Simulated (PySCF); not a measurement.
This doublet lies 0.39 eV above the relaxed quartet at the level B3LYP-D3(BJ)/def2-TZVP // PBE-D3(BJ)/def2-SVP (PySCF); other levels give the other order.

B3LYP has the VWN-RPA correlation part, as in Gaussian. 

Cartesian coordinates (Å):
```xyz
13

Co     0.0001    -0.0001     0.0000
C      1.6341     1.6851    -0.0862
N      1.0783     1.0869    -1.1372
N      1.1071     1.1694     1.0217
H      2.4106     2.4839    -0.1271
H      1.3404     1.3316    -2.0915
H      1.3943     1.4860     1.9473
C     -1.6342    -1.6850     0.0862
N     -1.1071    -1.1694    -1.0218
N     -1.0783    -1.0869     1.1371
H     -2.4109    -2.4836     0.1270
H     -1.3942    -1.4860    -1.9473
H     -1.3403    -1.3317     2.0915
```
Charge 0, spin multiplicity 2.

Problem. What is the computed dipole moment, charge on the central atom (meta-Löwdin), highest occupied spin orbital, spin population on the central atom (Mulliken) and total energy (B3LYP-D3(BJ)/def2-TZVP // PBE-D3(BJ)/def2-SVP (PySCF))?

Solution. 
The dipole moment is 0.00 D and the charge on the central atom (meta-Löwdin) is 0.81 e. The highest occupied spin orbital is -5.27 eV and the spin population on the central atom (Mulliken) comes out as 0.99. The total energy is -1681.8257 Ha.
